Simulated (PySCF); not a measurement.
## Spinor energies of Ra⁺ (radium, charge +1)

Start: [Rn] 7s1; 7s1/2 filled at m_j = +1/2. Calculated with PySCF 2.14 in dyall-v2z: generalised Hartree-Fock with the X2C-1e Hamiltonian and a Gaussian nucleus; one run each with spin-orbit coupling (SO) switched off, then screened by Boettger's factors.

| spinor shell | electrons | ε, spin-free (eV) | ε, screened SO (eV) | weight of nominal j (screened SO) | rms radius, screened SO (bohr) |
| --- | --- | --- | --- | --- | --- |
| 1s1/2 | 2 | -104553.7 | -104493.9 | 1.000 | 0.0163 |
| 2s1/2 | 2 | -19391.8 | -19372.6 | 1.000 | 0.0661 |
| 2p1/2 | 2 | -16378.5 | -18629.8 | 1.000 | 0.0556 |
| 3s1/2 | 2 | -4895.8 | -4889.5 | 1.000 | 0.168 |
| 3p1/2 | 2 | -4037.7 | -4553.2 | 1.000 | 0.160 |
| 3p3/2 | 4 | -4037.7 | -3843.1 | 1.000 | 0.178 |
| 3d3/2 | 4 | -3220.9 | -3306.8 | 1.000 | 0.155 |
| 3d5/2 | 6 | -3220.9 | -3159.3 | 1.000 | 0.160 |
| 4s1/2 | 2 | -1249.4 | -1247.2 | 1.000 | 0.365 |
| 4p1/2 | 2 | -964.01 | -1096.6 | 1.000 | 0.366 |
| 4p3/2 | 4 | -964.01 | -913.26 | 1.000 | 0.402 |
| 4d3/2 | 4 | -650.27 | -670.26 | 1.000 | 0.405 |
| 4d5/2 | 6 | -650.27 | -635.33 | 1.000 | 0.416 |
| 4f5/2 | 6 | -310.89 | -314.67 | 1.000 | 0.417 |
| 4f7/2 | 8 | -310.89 | -306.14 | 1.000 | 0.422 |
| 5s1/2 | 2 | -278.02 | -277.33 | 1.000 | 0.780 |
| 5p1/2 | 2 | -189.96 | -218.86 | 1.000 | 0.820 |
| 5p3/2 | 4 | -189.96 | -178.67 | 1.000 | 0.901 |
| 5d3/2 | 4 | -87.112 | -90.383 | 1.000 | 1.04 |
| 5d5/2 | 6 | -87.112 | -84.368 | 1.000 | 1.08 |
| 6s1/2 | 2 | -49.630 | -49.517 | 1.000 | 1.80 |
| 6p1/2 | 2 | -27.230 | -31.864 | 1.000 | 2.04 |
| 6p3/2 | 4 | -27.230 | -25.456 | 1.000 | 2.29 |
| 7s1/2 | 1 | -9.509 | -9.520 | 1.000 | 4.76 |

Problem. Where does 2p3/2 lie, and what is the 2p spin-orbit splitting (screened SO)?

Solution. At -15550.2 eV, 3079.6 eV above 2p1/2.

```json
{"quantity": "E (hartree)", "spin-free": "-24952.72249", "screened SO": "-25014.78949"}
{"quantity": "M_J", "spin-free": "1/2", "screened SO": "1/2"}
{"quantity": "⟨J²⟩", "spin-free": "0.751", "screened SO": "0.751"}
{"quantity": "⟨L²⟩", "spin-free": "0.000", "screened SO": "0.345"}
{"quantity": "⟨S²⟩", "spin-free": "0.751", "screened SO": "1.098"}
```

Breit and QED terms are absent; they matter most for the inner s and p1/2 levels.

Densities and radii are taken from the X2C orbitals without a picture-change correction, which distorts them close to the nucleus.

Without spin-orbit coupling the j labels of p, d and f shells carry no meaning; the spin-free column gives the mean over the occupied spinors of each nl shell.

Cost: of two timed runs behind this, the shorter needed 40 s of wall time and the longer 62 s, on 4 threads of Arm Neoverse N1. The hosts were shared with other jobs. Work shared with other runs, such as the integrals, isn't counted.
